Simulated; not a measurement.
Results at the PBE0-D4/def2-TZVP geometry: HOMO–LUMO gap (PBE0/def2-TZVPP) 6.27 eV; LUMO energy (PBE0/def2-TZVPP) -1.48 eV; LUMO energy (PBE/def2-TZVPP) -2.23 eV.

Each molecule was computed in one conformer, which needn't be the lowest.

Q: Which molecule gave them?
A. `FC1OCO1`
B. `C/N=C(\C)[SiH3]`
C. `C=[C](O)[GaH2]`
D. `C=C[SiH2][S][AlH2]`

A: D. The others give `FC1OCO1`: 9.66, 1.08, -0.06; `C=[C](O)[GaH2]`: 5.01, -1.87, -2.65; `C/N=C(\C)[SiH3]`: 6.24, -0.60, -1.65.

Wall-clock times of runs on species here: PBE0-D4/def2-TZVP vibrational analysis (2 runs), 78 s to 2.3 min each. They ran on 2 threads of AMD EPYC 7B13 or Arm Neoverse V1. Shared hosts; development build.
